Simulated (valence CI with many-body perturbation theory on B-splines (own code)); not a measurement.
## Basis-set convergence for No69+

Calculated by valence CI with perturbative core correlation (CI+MBPT): five valence electrons over a frozen Dirac-Fock core [Ar] 3d10, radial functions for each j: 9 s, 9 p, 8 d, 6 f, 3 g, 1 h, with the one-electron correlation potential Σ1, the two-electron term Σ2, the three-electron term Σ3, Breit, model QED; selected CI, second order for the rest, scaled by the run's own slope (own B-spline code, finite nucleus).

The last digits are not significant, and no measured levels were compared; by estimate large intervals hold to a few tenths of a per cent, small ones and those within an open d or f shell to about a per cent. Among the levels kept, up to 680 cm⁻¹ of a level comes from second order outside the variational space, and about a tenth of that is noise between levels of different J, which matters for small intervals.

The reference run has the lowest level (4s^2 4p1/2^2 4p3/2) J=3/2 and an ionisation energy of 5112.99 eV. Its largest variational space holds 20000 state functions.

Levels are named by their leading jj configuration (3d3/2^4 stands for four electrons in 3d with j = 3/2), which in mixed levels can hold well under half, so a name can repeat and another be missing. Letters in brackets count levels of one name in rising energy.

Changed runs:
A. basis 6 s, 6 p, 5 d, 3 f, 1 g
B. basis 5 s, 5 p, 4 d, 2 f

Excitation energies of the reference run in cm⁻¹, and shifts in cm⁻¹:

```tsv
Level	Reference	A	B
(4s^2 4p1/2^2 4d3/2) J=3/2	2086380	+139	+986
(4s^2 4p1/2^2 4d5/2) J=5/2	3045450	+198	+1194
(4s^2 4p1/2 4p3/2^2) J=3/2	4354300	-231	-776
(4s^2 4p1/2 4p3/2^2) J=5/2	4418180	-80	-204
(4s^2 4p1/2 4p3/2^2) J=1/2	4507890	-15	+60
(4s^2 4p1/2^2 4f5/2) J=5/2	5302300	+936	+3882
(4s^2 4p1/2^2 4f7/2) J=7/2	5601430	+1075	+4146
(4s 4p1/2^2 4p3/2^2) J=5/2	5818600	-223	-738
(4s 4p1/2^2 4p3/2^2) J=1/2	6014460	-66	-94
(4s 4p1/2^2 4p3/2^2) J=3/2	6028660	-102	-169
(4s^2 4p1/2 4p3/2 4d3/2) J=5/2 [a]	6424270	-113	+1.2
(4s^2 4p1/2 4p3/2 4d3/2) J=3/2 [a]	6437040	-148	-112
Ionisation energy (eV)	5112.99	-0.06	-0.20
```

Cost: 3 timed runs behind this took 35 to 71 s of wall time each, on one thread of Arm Neoverse V1. The hosts were shared, so the times are rough.
